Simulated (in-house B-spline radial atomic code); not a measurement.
**Bk V (Bk4+): [Kr] 4d10 4f14 5s1 5p6 5d10 5f8 6s2 6p6 (with a hole in an inner shell)**

Computed with a B-spline radial code for spherical atoms: Dirac-Hartree-Fock, average of configuration, Fermi nucleus of rms radius 5.81532 fm.

Z_r = [3n² - l(l+1)]/(2<r>); Z_e = n√(-2ε); the last column is Slater's effective charge. Values are occupation-weighted means over j. An effective charge above Z reflects the relativistic contraction of the inner shells.

```json
{"shell": "1s", "electrons": "2", "ε (eV)": "-132610", "<r> (bohr)": "0.0126", "Z_r": "119.03", "Z_e": "98.73", "Slater": "96.70"}
{"shell": "2s", "electrons": "2", "ε (eV)": "-25524", "<r> (bohr)": "0.05201", "Z_r": "115.37", "Z_e": "86.63", "Slater": "92.85"}
{"shell": "2p", "electrons": "6", "ε (eV)": "-21302", "<r> (bohr)": "0.04909", "Z_r": "101.85", "Z_e": "79.14", "Slater": "92.85"}
{"shell": "3s", "electrons": "2", "ε (eV)": "-6682.9", "<r> (bohr)": "0.1357", "Z_r": "99.52", "Z_e": "66.49", "Slater": "85.75"}
{"shell": "3p", "electrons": "6", "ε (eV)": "-5491.9", "<r> (bohr)": "0.1401", "Z_r": "89.23", "Z_e": "60.27", "Slater": "85.75"}
{"shell": "3d", "electrons": "10", "ε (eV)": "-4331.1", "<r> (bohr)": "0.1296", "Z_r": "81.03", "Z_e": "53.53", "Slater": "75.85"}
{"shell": "4s", "electrons": "2", "ε (eV)": "-1842.5", "<r> (bohr)": "0.2937", "Z_r": "81.72", "Z_e": "46.55", "Slater": "69.25"}
{"shell": "4p", "electrons": "6", "ε (eV)": "-1443.2", "<r> (bohr)": "0.3151", "Z_r": "72.99", "Z_e": "41.20", "Slater": "69.25"}
{"shell": "4d", "electrons": "10", "ε (eV)": "-1006.2", "<r> (bohr)": "0.3286", "Z_r": "63.91", "Z_e": "34.40", "Slater": "57.85"}
{"shell": "4f", "electrons": "14", "ε (eV)": "-584.11", "<r> (bohr)": "0.3209", "Z_r": "56.10", "Z_e": "26.21", "Slater": "46.45"}
{"shell": "5s", "electrons": "1", "ε (eV)": "-475.27", "<r> (bohr)": "0.6062", "Z_r": "61.86", "Z_e": "29.55", "Slater": "39.70"}
{"shell": "5p", "electrons": "6", "ε (eV)": "-339.09", "<r> (bohr)": "0.6748", "Z_r": "54.09", "Z_e": "24.96", "Slater": "39.70"}
{"shell": "5d", "electrons": "10", "ε (eV)": "-189.29", "<r> (bohr)": "0.785", "Z_r": "43.95", "Z_e": "18.65", "Slater": "26.85"}
{"shell": "6s", "electrons": "2", "ε (eV)": "-109.31", "<r> (bohr)": "1.308", "Z_r": "41.27", "Z_e": "17.01", "Slater": "13.30"}
{"shell": "6p", "electrons": "6", "ε (eV)": "-72.646", "<r> (bohr)": "1.56", "Z_r": "33.97", "Z_e": "13.86", "Slater": "13.30"}
{"shell": "5f", "electrons": "8", "ε (eV)": "-57.3", "<r> (bohr)": "1.078", "Z_r": "29.22", "Z_e": "10.26", "Slater": "17.55"}
```

The least bound orbital is 5f7/2 at -56.55 eV, while the most diffuse is 6p3/2 (<r> = 1.628 bohr against 1.088 bohr): energy order and size order differ. The part-filled 5s shell lies below the filled 6p shell in orbital energy.

Spin-orbit splittings of the orbital energies (j = l + 1/2 above j = l - 1/2 when positive): 2p 5002 eV, 3p 1180 eV, 3d 230.1 eV, 4p 319.7 eV, 4d 58.06 eV, 4f 15.6 eV, 5p 80.31 eV, 5d 12.48 eV, 6p 15.52 eV, 5f 1.757 eV.

For the 1s electron the small component carries 14.4 % of the norm, the zero-frequency Breit interaction raises the level by 616 eV, self-energy by 435.9 eV, and vacuum polarisation lowers it by 117.9 eV.

The run behind this needed 2.8 s (wall time) on one thread (processor not recorded).
